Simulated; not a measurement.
Neutral lawrencium, 103 electrons, occupied as [Rn] 5f14 6d1 7s1 7p1 (not the ground configuration). All-electron calculation, Dirac Kohn-Sham, LDA (Slater exchange, Perdew-Wang correlation), spin-unpolarised, spherical densities, finite nucleus; open shells fill j = l - 1/2 first; Fermi nuclear charge, rms radius 5.95 fm (estimated from 0.836 A^(1/3) + 0.57 fm). Program: a radial shooting solver on a logarithmic mesh with Libxc functionals.

Radial electron density D(r) = 4 pi r^2 rho(r):

r (bohr)  D(r) (e/bohr)
0.001338          59.96
0.001583          71.37
0.001873          84.10
0.002216          97.99
0.002621          112.7
0.0031            127.6
0.003668          141.9
0.004339          154.7
0.005132          164.7
0.006071          170.8
0.007182          172.4
0.008496          169.3
0.01005           162.6
0.01189           154.7
0.01406           148.9
0.01664           149.0
0.01968           157.2
0.02328           172.7
0.02754           190.6
0.03257           203.0
0.03853           203.1
0.04558           190.4
0.05392           174.0
0.06379           167.9
0.07546           179.1
0.08926           198.1
0.1047            203.6
0.1239            183.9
0.1466            151.6
0.1734            135.4
0.2051            144.5
0.2426            154.9
0.287             138.6
0.3395            100.4
0.4016            68.29
0.4751            57.40
0.562             57.09
0.6648            52.64
0.7865            42.24
0.9303            31.29
1.101             22.62
1.302             15.79
1.54              10.18
1.822             5.950
2.155             3.266
2.549             1.855
3.016             1.194
3.567            0.8455
4.22             0.5898
4.992            0.3727
5.905            0.2045
6.985           0.09497
8.263           0.03641
9.775           0.01117
11.56          0.002641
13.68         0.0004619

D(r) has 5 maxima, at r = 0.00696, 0.0356, 0.101, 0.243, 0.544 bohr, and minima at 0.0154, 0.0623, 0.175, 0.502 bohr, inside which lie 2.16, 10.72, 30.24, 64.18 electrons.

Cost: the run behind this took 0.25 s of wall time on one thread (processor not recorded).
